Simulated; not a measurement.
Results of a calculation; reference values are marked as such.
All-electron atom: Xe II in [Kr] 4d10 5s1.5 5p5.5 (fractional occupations, a model configuration). Level of theory: scalar-relativistic Kohn-Sham, XLYP, spin-polarised, spherical densities, finite nucleus; open shells are filled with parallel spins first (spin-orbit coupling, left out, can overturn this in heavy ions); Fermi nuclear charge, rms radius 4.7859 fm (a radial shooting solver on a logarithmic mesh with Libxc functionals).

Local quantities along the radius. ELF = 1/(1 + alpha^2) is the electron localisation function; alpha = (tau - tau_W)/tau_unif compares the Pauli kinetic energy density with that of the uniform gas (summed over spins). tau is taken from the large components.

```
   r/bohr * ELF (the largest magnitude, 0.999, reaches the edge; | marks zero)
 0.002196 |                                                      *
 0.002905 |                                                      *
 0.003875 |                                                      *
 0.005127 |                                                      *
 0.006838 |                                                      *
 0.009048 |                                                      *
  0.01207 |                                                     *
  0.01597 |                                                    *
   0.0213 |                                             *
  0.02818 |                             *
  0.03758 |                 *
  0.04973 |                      *
  0.06632 |                                    *
  0.08775 |                                        *
    0.117 |                            *
   0.1549 |                 *
   0.2065 |                               *
   0.2733 |                                         *
   0.3645 |                          *
   0.4862 |           *
   0.6433 |                                     *
   0.8579 |                                       *
    1.135 |                    *
    1.514 |                 *
    2.003 |                                      *
    2.672 |                                        *
    3.535 |                       *
    4.715 |   *
    6.239 *
```

On this mesh the ELF has minima near r = 0.038, 0.15, 0.49, 1.3 bohr, which separate the shells, and maxima near 0.088 (0.75), 0.27 (0.76), 0.74 (0.77), 2.3 (0.78).

The run behind this took 0.23 s on one thread of Arm Neoverse V2. The host was shared, so the time is rough.
